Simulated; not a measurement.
Isoelectronic series with 2 electrons, each ion in its NIST ground configuration. Method: scalar-relativistic Kohn-Sham, PBE, spin-unpolarised, spherical densities, finite nucleus; Fermi nuclear charge, rms radius of each element as measured or else 0.836 A^(1/3) + 0.57 fm; computed with a radial shooting solver on a logarithmic mesh with Libxc functionals. Total energies (hartree) and mean radii <r> (bohr):

| ion | configuration | E (hartree) | 1s |
|---|---|---|---|
| He | [He] | -2.89307 | 0.9458 |
| Ne8+ | [He] | -93.91468 | 0.1561 |
| Ar16+ | [He] | -314.03075 | 0.08477 |
| Fe24+ | [He] | -665.57267 | 0.05791 |
| Se32+ | [He] | -1152.36232 | 0.04374 |
| Mo40+ | [He] | -1779.93100 | 0.03492 |
| Sn48+ | [He] | -2555.84837 | 0.02887 |
| Ce56+ | [He] | -3490.2170 | 0.02443 |
| Dy64+ | [He] | -4596.3638 | 0.02101 |
| W72+ | [He] | -5892.0888 | 0.01826 |
| Pb80+ | [He] | -7401.1478 | 0.01598 |
| Th88+ | [He] | -9155.5254 | 0.01404 |
| Cf96+ | [He] | -11201.3541 | 0.01234 |
| Sg104+ | [He] | -13602.7603 | 0.01082 |

Timing: 14 timed runs behind this took 0.02 to 0.03 s of wall time each (median 0.03 s), on one thread (processor not recorded).
